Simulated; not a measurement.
A set of 12 reactions (ligand exchange), with CCSD(T)/CBS values in kJ/mol:

```tsv
reaction	ΔE
`CCBCN` + `[SiH3]S` → `CCBS[SiH3]` + CH₃NH₂	-90.6
`O=CO[SiH2]CO` + H–F → `O=CO[SiH2]F` + CH₃OH	-152.8
`O[SiH2]S` + `BO` → `BO[SiH2]S` + H₂O	6.2
`[SnH3][SnH3]` + CH₃SH → `C[S][SnH3]` + `[SnH4]`	15.8
`[SiH3][GeH2][SiH2][SiH2][GeH3]` + `[NH2][GaH2]` → `[GaH2][NH][SiH2][SiH2][GeH3]` + `[SiH3][GeH3]`	-20.7
`[OH][In]([OH])[F]` + H₂S → `[OH][In]([F])[SH]` + H₂O	-72.9
`[NH2][Zn][O][SiH3]` + CH₃OH → `C[O][Zn][NH2]` + `O[SiH3]`	35.3
`CN[SiH](C)N` + H–F → `CN[SiH](N)F` + CH₄	-166.7
`O/C=N/[SiH3]` + `[OH][Al]([SH])[SH]` → `[SiH3][O][Al]([SH])[SH]` + `N=CO`	-63.4
`[SiH3][Se][GeH3]` + `CN[SiH2]F` → `C[N]([GeH3])[SiH2]F` + `[SiH3][SeH]`	54.3
`[NH2][GeH]([OH])[CH2]Cl` + H–F → `[NH2][GeH]([OH])[F]` + `CCl`	-89.2
`[CH3][SnH2][Cl]` + `O[SiH3]` → `[SiH3][O][SnH2][Cl]` + CH₄	-57.5
```

Program: an electronic-structure code. Geometries: PBE0-D4/def2-TZVP. ΔE: electronic, gas phase. CCSD(T)/CBS adds triple-zeta CCSD(T) − MP2 to the extrapolated MP2 energy (def2 sets, frozen cores). This one scheme is used for every species. DFT in def2-TZVPP. B3LYP here is the variant with VWN-RPA as its local correlation; programs differ in this. Elements past krypton have def2 core potentials. For Ga, Ge, In, Se, Sn outer-core shells are correlated without core-valence functions, which leaves a few kJ/mol of doubt a bond. Scalar relativity is left out up to krypton. Each species was taken in one conformer, which may not be the lowest.

(1) Give the mean, mean absolute and largest difference (level minus CCSD(T)/CBS, kJ/mol) for: PBE-D4, PBE0-D4, B3LYP-D4, ωB97X-V, B2PLYP, PBE, B3LYP, SCS-MP2/def2-TZVPP, CCSD/def2-TZVPP, HF/def2-QZVPP, SCS-MP2/def2-QZVPP, HF/CBS(def2), MP2/CBS(def2), CCSD/CBS(def2). (Best estimate.)

The largest T1 diagnostic in the set is 0.017, for `[OH][In]([OH])[F]` (customary mark 0.02).

CCSD(T)/CBS is a level of theory with its own doubt, and the functionals carry their triple-zeta basis error, so these figures describe this set and don't rank the functionals.

Answers

(1) Computed: 
```tsv
level	mean	mean absolute	largest
PBE-D4	3.8	6.4	11.1
PBE0-D4	2.6	5.1	8.9
B3LYP-D4	-2.0	3.6	-12.2
ωB97X-V	-1.2	3.7	-14.4
B2PLYP	-2.6	4.7	-16.9
PBE	3.6	6.9	13.4
B3LYP	-2.2	6.9	-22.7
SCS-MP2/def2-TZVPP	-3.1	4.5	-9.4
CCSD/def2-TZVPP	-1.6	3.5	-7.3
HF/def2-QZVPP	-9.7	13.1	-38.5
SCS-MP2/def2-QZVPP	-2.9	3.8	-8.4
HF/CBS(def2)	-9.8	13.3	-38.8
MP2/CBS(def2)	0.1	1.9	-5.1
CCSD/CBS(def2)	-0.6	1.9	-3.8
```

Wall times of runs on species here (2 to 17 atoms): PBE-D4/def2-TZVPP single point (42 runs), 0.2 to 7 s each on 2 to 4 threads, plus one NVIDIA H100 GPU for 3 of the runs; wB97X-V/def2-TZVPP single point (42 runs), 0.4 to 28 s each on 2 to 4 threads, plus one NVIDIA H100 GPU for 3 of the runs; PBE0-D4/def2-TZVP relaxation (42 runs), 0.6 s to 2.1 min each on 2 to 4 threads, plus one NVIDIA H100 GPU for 4 of the runs; PBE0-D4/def2-TZVP vibrational analysis (36 runs), 0.8 s to 3.2 min each on 2 to 4 threads, plus one NVIDIA H100 GPU for 2 of the runs. They ran on various AMD EPYC, Arm Neoverse and Intel Xeon processors (where recorded). Some hosts and some GPUs were shared with other jobs. The program was a development build.
